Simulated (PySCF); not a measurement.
Isomers of C6H10O, mass 98.073 u with the commonest isotopes. Theory: PBE0-D3(BJ)/def2-SVP geometry optimisation, gas phase in PySCF. One conformer each, none proved a minimum here; rigid rotors.

Question: Order these by radius of gyration √(Σ m r²/M), largest first.
A. `[CH2:1]1[CH2:2][CH2:3][C@H:4]2[O:5][C@H:6]2[CH2:7]1` with C7–C1–C2–C3 -63°, C1–C2–C3–C4 41°, C2–C3–C4–O5 -78°, C3–C4–O5–C6 113°
B. `[CH3:1][CH2:2][C@H:3]1[CH2:4][CH:5]=[CH:6][O:7]1` with C1–C2–C3–C4 -178°
C. `[CH2:1]=[CH:2][C:3](=[O:4])[CH:5]([CH3:6])[CH3:7]` with C1–C2–C3–O4 -2°, C2–C3–C5–C6 -71°
D. `[C@H]12O[C@H](CC1)CC2`

Answer: C (1.937 Å), B (1.823 Å), A (1.637 Å), D (1.523 Å).

Question: Order these by rotational constant B, smallest first.
A. `[CH3:1][CH2:2][C@H:3]1[CH2:4][CH:5]=[CH:6][O:7]1` with C1–C2–C3–C4 -178°
B. `[CH2:1]=[CH:2][C:3](=[O:4])[CH:5]([CH3:6])[CH3:7]` with C1–C2–C3–O4 -2°, C2–C3–C5–C6 -71°
C. `[CH2:1]1[CH2:2][CH2:3][C@H:4]2[O:5][C@H:6]2[CH2:7]1` with C7–C1–C2–C3 -63°, C1–C2–C3–C4 41°, C2–C3–C4–O5 -78°, C3–C4–O5–C6 113°
D. `C1[C@H]2CC[C@H](O2)C1`

Answer: B (1795 MHz), A (1981 MHz), C (3198 MHz), D (3326 MHz).

Question: Order these by dipole moment, smallest first.
A. `[CH2:1]1[CH2:2][CH2:3][C@H:4]2[O:5][C@H:6]2[CH2:7]1` with C7–C1–C2–C3 -63°, C1–C2–C3–C4 41°, C2–C3–C4–O5 -78°, C3–C4–O5–C6 113°
B. `[CH2:1]=[CH:2][C:3](=[O:4])[CH:5]([CH3:6])[CH3:7]` with C1–C2–C3–O4 -2°, C2–C3–C5–C6 -71°
C. `[CH3:1][CH2:2][C@H:3]1[CH2:4][CH:5]=[CH:6][O:7]1` with C1–C2–C3–C4 -178°
D. `C1C[C@H]2CC[C@@H]1O2`

Answer: C (0.99 D), D (1.52 D), A (1.83 D), B (2.52 D).

```csv
SMILES,point group,Ia (u·Å²),Ib (u·Å²),Ic (u·Å²),κ,μa (D),μb (D),μc (D)
C=CC(=O)C(C)C,C1,107.34,281.51,347.02,-0.79,0.10,2.32,0.98
CC[C@H]1CC=CO1,C1,87.51,255.06,309.00,-0.83,0.07,0.98,0.14
C1CC[C@H]2O[C@H]2C1,C1,129.91,158.01,237.72,0.22,1.07,0.06,1.48
C1C[C@H]2CC[C@@H]1O2,C2v,127.13,151.94,176.03,-0.18,0.00,0.00,1.52
```

Run times: 4 timed runs behind this (PBE0-D3(BJ)/def2-SVP geometry optimisation; inputs of 17 atoms) needed 25 to 96 s of wall time each, on one thread (processor not recorded).
